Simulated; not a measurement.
Results at the PBE0-D4/def2-TZVP geometry: HOMO energy (ωB97M-V/def2-TZVPP) -8.72 eV; HOMO energy (PBE/def2-TZVPP) -5.71 eV; size of the dipole moment (ωB97M-V/def2-TZVPP) 2.55 D.

Each molecule was computed in one conformer, which needn't be the lowest.

Problem. Which molecule gave them?
A. `[InH2][BH]C1=CC1`
B. `NB[SiH2]N`
C. `CC(Cl)Br`
D. `C1=[N][SnH2][NH]1`

Solution. A. The others give `NB[SiH2]N`: -8.86, -5.31, 2.31; `C1=[N][SnH2][NH]1`: -8.75, -5.30, 2.95; `CC(Cl)Br`: -10.40, -6.85, 2.00.

Wall-clock times of runs on species here: PBE0-D4/def2-TZVP vibrational analysis (4 runs), 96 s to 3 min each. They ran on 2 to 4 threads of Arm Neoverse V2 (where recorded). Some shared hosts; development build.
